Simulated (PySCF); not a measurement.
## A series of related molecules

The calculation used PySCF, quadratic response CAM-B3LYP/aug-cc-pVDZ first hyperpolarisability, Taylor convention, gas phase. Geometry: PBE0-D3(BJ)/def2-SVP.

Each molecule in one low-energy conformer.

The calculation is non-relativistic, which matters for the atoms heavier than Zn.

Problem. How does the norm of the vector part βᵢ = ⅓ Σⱼ (βᵢⱼⱼ + βⱼᵢⱼ + βⱼⱼᵢ) of the static first hyperpolarisability change along this series?
- Oc1ccccc1C(F)(F)F (H on C replaced by OH)
- FC(F)(F)c1ccccc1Br (H on C replaced by Br)
- Fc1ccccc1C(F)(F)F (H on C replaced by F)

Solution. 
| molecule | static β vector norm (au) | static β HRS (au) | S1 (eV) |
| --- | --- | --- | --- |
| Oc1ccccc1C(F)(F)F | 327 | 125 | 5.08 |
| FC(F)(F)c1ccccc1Br | 215 | 82 | 5.19 |
| Fc1ccccc1C(F)(F)F | 278 | 104 | 5.34 |

The norm of the vector part βᵢ = ⅓ Σⱼ (βᵢⱼⱼ + βⱼᵢⱼ + βⱼⱼᵢ) of the static first hyperpolarisability is lowest for FC(F)(F)c1ccccc1Br and highest for Oc1ccccc1C(F)(F)F.

Run times: 3 timed runs behind this (inputs of 15 to 16 atoms) took 1.7 to 1.9 min of wall time each, on one thread of Arm Neoverse V1 or Intel Xeon Platinum 8488C. The hosts were shared with other jobs, which can slow a run.
